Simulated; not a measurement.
GaH₇SSi₂ (`[SiH3][S][GaH][SiH3]`). Charge 0, multiplicity 1.

| atom | x (Å) | y (Å) | z (Å) |
| --- | --- | --- | --- |
| Si1 | 2.1139 | 1.5165 | -0.9030 |
| S2 | 1.3321 | -0.4633 | -0.7034 |
| Ga3 | -0.5789 | 0.0205 | 0.2975 |
| Si4 | -2.0072 | -1.8417 | 0.8145 |
| H5 | 3.4319 | 1.4004 | -1.5762 |
| H6 | 1.2167 | 2.3670 | -1.7260 |
| H7 | 2.2960 | 2.1580 | 0.4239 |
| H8 | -0.8269 | 1.5452 | 0.5774 |
| H9 | -3.3219 | -1.6750 | 0.1352 |
| H10 | -2.2539 | -1.9007 | 2.2818 |
| H11 | -1.4016 | -3.1268 | 0.3781 |

**Question.** List the harmonic frequencies (cm⁻¹, unscaled) at PBE0-D4/def2-TZVP. (Best estimate.)

**Answer.** Computed: 32, 52, 67, 79, 122, 327, 380, 395, 467, 492, 519, 615, 632, 645, 857, 928, 934, 938, 941, 946, 1956, 2207, 2217, 2224, 2231, 2232, 2237.

**Question.** Is this a minimum?

**Answer.** Yes, all 27 modes are real.

**Question.** Give the ideal-gas thermochemistry at 298.15 K and 1 bar (rigid rotor, harmonic oscillator; point group Cs, symmetry number 1).

**Answer.** Zero-point energy 153.6 kJ/mol; H(298) − E = 180.3 kJ/mol; entropy 413.1 J/(mol·K), of which translation 172.5, rotation 119.4, vibration 121.2; G(298) − E = 57.2 kJ/mol. Modes under 100 cm⁻¹ are hindered rotations or soft bends, so the harmonic entropy is rough.

**Question.** And at 400, 500, 600, 800 and 1000 K?

**Answer.** 
```json
{"T (K)": "400", "H − E (kJ/mol)": "195.1", "S (J/mol/K)": "455.5", "G − E (kJ/mol)": "12.9"}
{"T (K)": "500", "H − E (kJ/mol)": "211.4", "S (J/mol/K)": "491.8", "G − E (kJ/mol)": "-34.5"}
{"T (K)": "600", "H − E (kJ/mol)": "229.1", "S (J/mol/K)": "524.0", "G − E (kJ/mol)": "-85.3"}
{"T (K)": "800", "H − E (kJ/mol)": "267.8", "S (J/mol/K)": "579.6", "G − E (kJ/mol)": "-195.8"}
{"T (K)": "1000", "H − E (kJ/mol)": "309.9", "S (J/mol/K)": "626.4", "G − E (kJ/mol)": "-316.6"}
```

Wall-clock times of runs on this molecule (11 atoms): PBE0-D4/def2-TZVP relaxation, 79 s; PBE0-D4/def2-TZVP vibrational analysis, 2.5 min. They ran on 4 threads of Arm Neoverse V2. The hosts were shared, and the program was a development build.
